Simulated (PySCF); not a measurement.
B(H)3(OH2) (BH5O), SMILES B.O (of its parts, which are bonded in the computed structure), neutral, multiplicity 1. Atoms are numbered in the order given.

```xyz
7

B      0.9560    -0.0170     0.0000
H      1.2314     0.5525     1.0188
H      1.1387    -1.2077     0.0000
H      1.2314     0.5525    -1.0188
O     -0.7683     0.1095     0.0000
H     -1.1174    -0.3441     0.7785
H     -1.1174    -0.3441    -0.7785
```
Charge 0, spin multiplicity 1.

Coordinates come from a B3LYP-D3(BJ)/def2-TZVP optimisation.

Method: HF/def2-TZVPD (PySCF).

Mulliken values depend strongly on the basis, most of all with diffuse functions as here. ESP charges are fitted to the potential on shells at 1.4 to 2.0 van der Waals radii. Atomic charges (e):

| atom | meta-Löwdin | Mulliken | IAO | ESP fit |
|---|---|---|---|---|
| B1 | -0.15 | -0.19 | -0.13 | 0.24 |
| H2 | -0.05 | -0.04 | -0.05 | -0.14 |
| H3 | -0.06 | -0.04 | -0.07 | -0.20 |
| H4 | -0.05 | -0.04 | -0.05 | -0.14 |
| O5 | -0.47 | -0.49 | -0.52 | -0.63 |
| H6 | 0.38 | 0.40 | 0.40 | 0.44 |
| H7 | 0.38 | 0.40 | 0.40 | 0.44 |
